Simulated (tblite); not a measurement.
Species: C₁₁H₇N₃S₂.
Cartesian coordinates in Å at the GFN2-xTB level; atoms count from 1:
```xyz
23
C11H7N3S2 angstrom
C     -4.6131   -1.0789    0.0983
C     -5.0821    0.1966    0.1608
S     -3.8192    1.3579    0.1484
C     -2.6176    0.0999    0.0569
C     -1.2277    0.4128    0.0105
C     -0.6469    1.6655    0.0319
C      0.7440    1.6238   -0.0284
C      1.2383    0.3397   -0.0967
C      2.6059   -0.0687   -0.1693
N      2.8729   -1.3798   -0.2286
C      4.1480   -1.6906   -0.2934
N      5.1543   -0.8288   -0.3036
C      4.7854    0.4424   -0.2417
N      3.5495    0.8837   -0.1739
S     -0.0305   -0.8396   -0.0864
C     -3.2105   -1.1382    0.0392
H     -5.2488   -1.9458    0.0949
H     -6.0995    0.5294    0.2127
H     -1.2252    2.5707    0.0897
H      1.3898    2.4826   -0.0240
H      4.3988   -2.7435   -0.3423
H      5.5734    1.1863   -0.2476
H     -2.6439   -2.0504   -0.0144
```

Level: GFN2-xTB in tblite, geometry and Hessian alike; calculated harmonic values, unscaled, isolated species. This tight-binding method is rough: wavenumbers can miss measured ones by several per cent, in bad cases by 10 to 20. One conformer, not necessarily the lowest.

Harmonic wavenumbers (cm⁻¹): 36.1, 42.8, 57.5, 71.3, 103.2, 130.6, 175.7, 215.1, 282.6, 290.1, 334.1, 381.9, 403.6, 437.3, 469.0, 522.4, 549.4, 576.7, 593.0, 659.3, 671.5, 723.4, 729.7, 735.5, 738.3, 771.3, 808.7, 813.5, 843.2, 851.9, 854.7, 870.6, 874.9, 939.5, 988.2, 1050.5, 1072.7, 1077.3, 1091.0, 1150.4, 1161.7, 1175.2, 1182.9, 1216.3, 1236.8, 1286.2, 1329.0, 1353.3, 1364.2, 1404.4, 1437.4, 1441.4, 1502.4, 1521.6, 1555.1, 1571.3, 3043.9, 3046.3, 3128.7, 3130.9, 3140.0, 3148.6, 3166.6.

A = 1824, B = 189.9, C = 172.0 MHz; mass 245.008 u (most abundant isotopes); point group Cs, symmetry number 1.

Question: What is the zero-point energy?

Answer: Half the sum of the wavenumbers: 33766 cm⁻¹ = 403.94 kJ/mol.

Question: What is S at 273.15 K and 1 bar for an ideal gas of classical rigid rotors and harmonic oscillators?

Answer: Translation 175.65, rotation 136.79, vibration 168.52: S = 481.0 J/(mol K).

Question: And Cp and H(273.15 K) − H(0)?

Answer: Cp = 203.96 J/(mol K), of which vibrations give 170.70 (their classical limit is 63 R = 523.8); H(273.15 K) − H(0) = 32.45 kJ/mol without the zero-point energy, 23.37 from vibrations.

Question: Blend soft modes into free rotors: weight 1/[1 + (100 cm⁻¹/ν̃)⁴] for the oscillator and the rest for a rotor with moment μB/(μ + B), μ = h/(8π²ν), B = 10⁻⁴⁴ kg m². What vibrational entropy results?

Answer: 149.03 J/(mol K) in place of 168.52, which changes −T·S at 273.15 K by +5.33 kJ/mol.

Question: Which modes carry the vibrational entropy at 273.15 K?

Answer: 36.1 cm⁻¹: 22.13; 42.8 cm⁻¹: 20.72; 57.5 cm⁻¹: 18.28; 71.3 cm⁻¹: 16.51; 103.2 cm⁻¹: 13.48; 130.6 cm⁻¹: 11.59 J/(mol K); the other 57 give 65.82 together.

Hindered rotation and anharmonicity are outside this model. Other conformers, if any are populated, would add a mixing term that is left out.

Cost: the GFN2-xTB harmonic vibrations run behind this (23 atoms in its input) took 1.3 s on 2 threads of Arm Neoverse V2, with a peak memory of 0.18 GiB. The host was shared, so the time is rough.
